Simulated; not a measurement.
Species: BiF, net charge 0, triplet state. SMILES: [Bi][F]
Geometry: optimised at B3LYP-D3(BJ)/def2-TZVP.

Wanted: vertical ionisation energy (to the doublet state of charge +1; each state is the SCF solution reached for its spin), in eV. Conventions: valence correlation only, UHF/UKS for unpaired electrons, spin-orbit terms neglected. The frozen core is the preceding noble-gas configuration, with the filled d and f shells of earlier blocks. Past Kr the def2 sets carry scalar-relativistic core potentials. Basis-set limits of correlation are two-point, X^-3; Hartree-Fock from the larger set.

| level | program | vertical ionisation energy (eV) |
|---|---|---|
| SVWN5/def2-TZVPD | unnamed code | 8.67 |
| PBE/def2-TZVPD | unnamed code | … |
| r2SCAN/def2-TZVPD | unnamed code | … |
| B3LYP/def2-TZVPD | unnamed code | … |
| PBE0/def2-TZVPD | unnamed code | 8.67 |
| BHLYP/def2-TZVPD | unnamed code | 8.67 |
| CAM-B3LYP/def2-TZVPD | unnamed code | … |
| wB97M-V/def2-TZVPD | unnamed code | 8.61 |
| wB97X-V/def2-TZVPD | unnamed code | 8.53 |
| CCSD/def2-SVPD | unnamed code | 8.53 |
| CCSD/def2-TZVPPD | unnamed code | 8.59 |
| CCSD/def2-QZVPPD | unnamed code | 8.61 |
| CCSD/CBS(def2-TZVPPD,def2-QZVPPD) | unnamed code | 8.64 |
| CCSD(T)/def2-SVPD | unnamed code | … |
| CCSD(T)/def2-TZVPPD | unnamed code | 8.56 |
| CCSD(T)/def2-QZVPPD | unnamed code | 8.59 |
| CCSD(T)/CBS(def2-TZVPPD,def2-QZVPPD) | unnamed code | 8.62 |

Q: Fill in the missing entries.

A: 
- PBE/def2-TZVPD, vertical ionisation energy (eV): 8.48
- r2SCAN/def2-TZVPD, vertical ionisation energy (eV): 8.70
- B3LYP/def2-TZVPD, vertical ionisation energy (eV): 8.63
- CAM-B3LYP/def2-TZVPD, vertical ionisation energy (eV): 8.71
- CCSD(T)/def2-SVPD, vertical ionisation energy (eV): 8.49
